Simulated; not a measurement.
Reactions of CH7ClGeO2Si, SMILES `C[O][GeH]([Cl])[O][SiH3]`.

Program: an electronic-structure code. Geometries: PBE0-D4/def2-TZVP. ΔE: electronic, gas phase. CBS: MP2 limit from def2 TZ/QZ plus the TZ coupled-cluster correction, frozen cores. This one scheme is used for every species, atoms too. Functionals use def2-TZVPP. B3LYP here is the variant with VWN-RPA as its local correlation; programs differ in this. No spin–orbit coupling; open shells (•) take unrestricted orbitals. Spin–orbit coupling would lower the free atoms: a little for C, Cl, O, Si; clearly for Ge. Bonds to Br, Ge, Mg are less sure, by a few kJ/mol each and by 10 to 20 or more in all where they break to atoms, as the def2 sets lack core-valence functions. Scalar relativity is left out up to krypton. One conformer a species, not always the lowest.

```csv
reaction,B3LYP-D4 (kJ/mol),ωB97X-V (kJ/mol),CCSD(T)/CBS(def2) (kJ/mol)
`C[O][GeH]([Cl])[O][SiH3]` + `BC=C` → `B/C=C/[SiH3]` + `C[O][GeH]([OH])[Cl]`,107,106,106
`C[O][GeH]([Cl])[O][SiH3]` + `CN[SiH](O)Br` → `C[NH][GeH]([Cl])[O]C` + `O[SiH](Br)O[SiH3]`,-22,-21,-24
`C[O][GeH]([Cl])[O][SiH3]` → `[OH][GeH2][CH2][SiH](O)Cl`,-74,-76,-90
`C[O][GeH]([Cl])[O][SiH3]` + `C[O][Mg][OH]` → `C[O][Mg][O][SiH3]` + `C[O][GeH]([OH])[Cl]`,-18,-20,-23
`C[O][GeH]([Cl])[O][SiH3]` → `C[O][Ge][Cl]` + `O[SiH3]`,70,103,92
`C[O][GeH]([Cl])[O][SiH3]` + H–F → `[F][GeH]([Cl])[O][SiH3]` + CH₃OH,-23,-26,-17
`C[O][GeH]([Cl])[O][SiH3]` → C• + Cl• + Ge• + 7 H• + 2 O• + Si•,4476,4531,4525
```

Largest T1 diagnostic: 0.015, for `C[O][Ge][Cl]`.

Wall-clock times of runs on species here (2 to 14 atoms): PBE0-D4/def2-TZVPP single point (15 runs), 0.15 to 6.5 s each on 2 to 4 threads, plus one NVIDIA H100 GPU for 3 of the runs; PBE0-D4/def2-TZVP vibrational analysis (11 runs), 1.2 s to 3.2 min each on 2 to 4 threads. They ran on various AMD EPYC, Arm Neoverse and Intel Xeon processors (where recorded). Some hosts and some GPUs were shared, so the times are rough. The program was a development build.
